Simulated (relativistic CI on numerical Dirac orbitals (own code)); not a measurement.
**What each ingredient does to the levels of Rg CX**

Base calculation: Dirac-Coulomb-Breit CI, orbitals from a KLI potential per configuration, a model potential for QED, unscaled Slater integrals.

Configurations in the expansion: 1s2, 1s 2s, 1s 2p, 1s 3s, 1s 3p, 1s 3d, 1s 4s, 1s 4p, 1s 4d, 1s 4f, 1s 5s, 1s 5p, 1s 5d, 1s 5f, 1s 5g, 1s 6s, 1s 6p, 1s 6d, 2s2. Levels of other configurations are missing.

Variants: (1) non-relativistic limit; (2) one mean potential for all configurations. Shifts of the energy above 1s2 1S_0, in eV, for the lowest level and the first level of each name with at least 55 % of one term (blank where a level changes its place among those of its configuration and J or its character, or is not in the variant):

```
      Level    Base    Δ(1)  Δ(2)
   1s2 1S_0       0       0     0
 1s 2s 3S_1  151360  -26983    -4
1s 2p 3P°_1  151392  -26905    -5
1s 2p 3P°_0  151668  -27181    -6
 1s 2s 1S_0  151826  -27317    -1
1s 2p 3P°_2  162994  -38507    -4
1s 2p 1P°_1  163070  -38482    -4
1s 3p 3P°_1  183138  -35734    -5
 1s 3s 3S_1  183140  -35767    -4
1s 3p 3P°_0  183205  -35801    -5
 1s 3s 1S_0  183261  -35854    -4
1s 3p 3P°_2  186597  -39193    -4
 1s 3d 3D_2  186599  -39176    -4
 1s 3d 3D_1  186613  -39191    -4
```

At this charge energies of transitions that change n are usually good to better than 1 %, and those within a shell (Δn = 0) to a few per cent.

Ionisation energy from the two ground configurations alone: base 205970 eV.

LS names give the leading component of a level, which can be under half, so a name can repeat, a term be missing and a line seem to break the LS rules.

Time and hardware: 3 timed runs behind this took 0.27 to 2.7 s of wall time each, on one thread (processor not recorded).
